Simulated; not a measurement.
Problem. Species: Lr2+. Configuration: [Rn] 5f12 7s1 7p2 (not the ground configuration). All-electron calculation, Dirac Kohn-Sham, PBE, spin-unpolarised, spherical densities, finite nucleus; open shells fill j = l - 1/2 first; Fermi nuclear charge, rms radius 5.95 fm (estimated from 0.836 A^(1/3) + 0.57 fm). Program: a radial shooting solver on a logarithmic mesh with Libxc functionals.

Spin-orbit splittings of the eigenvalues, e(l+1/2) - e(l-1/2), with zeta = 2 splitting/(2l+1) and mean radii in bohr:

| shell | occ. | splitting (eV) | zeta (eV) | <r> j=l-1/2 | <r> j=l+1/2 |
|---|---|---|---|---|---|
| 2p | 6 | 6830 | 4553 | 0.03733 | 0.04918 |
| 3p | 6 | 1619 | 1080 | 0.1149 | 0.1361 |
| 3d | 10 | 303.5 | 121.4 | 0.1165 | 0.1225 |
| 4p | 6 | 445.4 | 297.0 | 0.2620 | 0.3018 |
| 4d | 10 | 77.62 | 31.05 | 0.2947 | 0.3058 |
| 4f | 14 | ? | ? | 0.2872 | 0.2925 |
| 5p | 6 | 118.6 | 79.07 | 0.5495 | 0.6317 |
| 5d | 10 | 17.48 | 6.992 | 0.6838 | 0.7109 |
| 5f | 12 | 2.899 | 0.8284 | 0.9225 | 0.9469 |
| 6p | 6 | 20.84 | 13.89 | 1.255 | 1.490 |
| 7p | 2 | 2.959 | 1.973 | 3.163 | 3.654 |

Estimate the 4f splitting.

Solution. 21.94 eV (zeta = 6.269 eV).

Time and hardware: the run behind this took 0.23 s of wall time on one thread (processor not recorded).
